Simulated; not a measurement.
The numbers below are computed, except where a source is named.
Problem. The mean radii <r> (bohr) of the occupied orbitals of an atom or ion are listed with their occupations. Code: a radial shooting solver on a logarithmic mesh with Libxc functionals. Model: Dirac Kohn-Sham, LDA (Slater exchange, Perdew-Wang correlation), spin-unpolarised, spherical densities, point nucleus.

| orbital | occ. | <r> |
|---|---|---|
| 1s1/2 | 2 | 0.01258 |
| 2s1/2 | 2 | 0.05196 |
| 2p1/2 | 2 | 0.04177 |
| 2p3/2 | 4 | 0.05271 |
| 3s1/2 | 2 | 0.1357 |
| 3p1/2 | 2 | 0.1271 |
| 3p3/2 | 4 | 0.1467 |
| 3d3/2 | 4 | 0.1261 |
| 3d5/2 | 6 | 0.1318 |
| 4s1/2 | 2 | 0.2935 |
| 4p1/2 | 2 | 0.2910 |
| 4p3/2 | 4 | 0.3290 |
| 4d3/2 | 4 | 0.3235 |
| 4d5/2 | 6 | 0.3346 |
| 4f5/2 | 6 | 0.3190 |
| 4f7/2 | 8 | 0.3244 |
| 5s1/2 | 2 | 0.6008 |
| 5p1/2 | 2 | 0.6210 |
| 5p3/2 | 4 | 0.7017 |
| 5d3/2 | 4 | 0.7726 |
| 5d5/2 | 6 | 0.8004 |
| 6s1/2 | 2 | 1.315 |
| 6p1/2 | 2 | 1.457 |
| 6p3/2 | 4 | 1.696 |
| 5f5/2 | 3.42857 | 1.150 |
| 5f7/2 | 4.57143 | 1.183 |
| 7d3/2 | 0.4 | 5.900 |
| 7d5/2 | 0.6 | 6.023 |

Name the element and its charge. Open shells, if any, are shared by 2j + 1.

Solution. Z = 97, berkelium, charge +2: Bk2+ in [Rn] 5f8 7d1. The 1s radius gives Z: for a bare nucleus <r> = (2 gamma + 1)/(2Z) with gamma = sqrt(1 - (Z/c)^2), 0.01244 bohr for Z = 97, and screening makes it slightly larger (0.01258 here). The occupations add up to 95, and the charge is Z minus that.

Run time: the run behind this took 0.18 s on one thread (processor not recorded).
